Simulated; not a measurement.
Relaxation of a periodic cell of 21 atoms, MgH$_{12}$Cl$_{2}$O$_{6}$ (contents 6 H2O + 1 Mg + 2 Cl, density as packed 1.37 g/cm³ with natural masses), to a largest force component of 0.3 eV/Å in at most 15 steps.

The calculation used an electronic-structure code, DFT r2SCAN, scalar-relativistic, plane waves, PAW. Settings: accuracy low, cutoff 500 eV, k mesh 1x1x1, fermi-dirac smearing 0.02 eV, no spin polarisation.

```xyz
21
Lattice="6.2658 0.0000 0.0000 0.0000 6.2658 0.0000 0.0000 0.0000 6.2658" Properties=species:S:1:pos:R:3
O 0.651 5.509 0.439
H -0.309 5.499 0.567
H 0.996 5.049 1.218
O 3.303 4.408 3.773
H 3.544 4.457 2.836
H 4.028 3.907 4.175
O 0.405 1.098 3.158
H 0.813 1.668 2.489
H -0.531 1.349 3.140
O 0.370 3.607 3.398
H 0.481 3.937 2.494
H 1.202 3.841 3.836
O 2.544 2.206 4.671
H 3.272 2.372 5.289
H 2.962 1.731 3.938
O 5.736 1.909 0.588
H 5.028 1.739 -0.051
H 6.276 1.106 0.559
Mg 3.152 1.026 1.396
Cl 3.017 4.109 0.045
Cl 4.936 0.121 4.836
```

Problem. Where does it end, and by what steps?

Solution. It did not converge within its limit. Limits of this set-up: coarse k mesh, low accuracy level. After 14 steps the energy has fallen by 10.310 eV; Cl20 moved furthest, 1.65 Å. Joined: O13–Mg19, O16–Mg19, Mg19–Cl20, Mg19–Cl21.

```tsv
step	energy less start (eV)	largest force component (eV/Å)	accepted
0	0.0000	3.285	yes
1	-1.6570	2.087	yes
2	-3.1928	1.915	yes
3	-4.2718	1.970	yes
4	-5.2596	1.718	yes
5	-6.1848	1.176	yes
6	-7.0537	1.477	yes
7	-7.7622	1.240	yes
8	-8.3913	1.425	yes
9	-9.0601	1.087	yes
10	-9.5768	1.128	yes
11	-9.8884	0.882	yes
12	-10.0680	0.557	yes
13	-10.1739	0.828	yes
14	-10.3100	0.591	yes
```

```xyz
21
Lattice="6.2658 0.0000 0.0000 0.0000 6.2658 0.0000 0.0000 0.0000 6.2658" Properties=species:S:1:pos:R:3
O 1.508 5.783 0.271
H 0.697 5.699 -0.272
H 1.771 4.856 0.447
O 2.735 4.261 4.007
H 3.075 4.051 3.115
H 3.374 4.878 4.409
O 0.654 1.132 2.832
H 0.502 2.065 3.112
H 0.032 0.628 3.385
O 0.104 3.669 3.462
H -0.151 4.030 2.606
H 0.937 4.122 3.678
O 2.351 1.845 4.904
H 2.471 2.790 4.578
H 2.067 1.330 4.130
O 5.688 1.857 0.625
H 6.382 1.784 -0.048
H 6.146 1.480 1.443
Mg 3.787 1.445 -0.055
Cl 2.855 3.080 1.324
Cl 4.891 -0.139 4.842
```

Time of the run: 99 s on 1 thread of Intel(R) Xeon(R) Platinum 8488C (Sapphire Rapids), with other jobs on the host, peak memory 0.6 GiB.
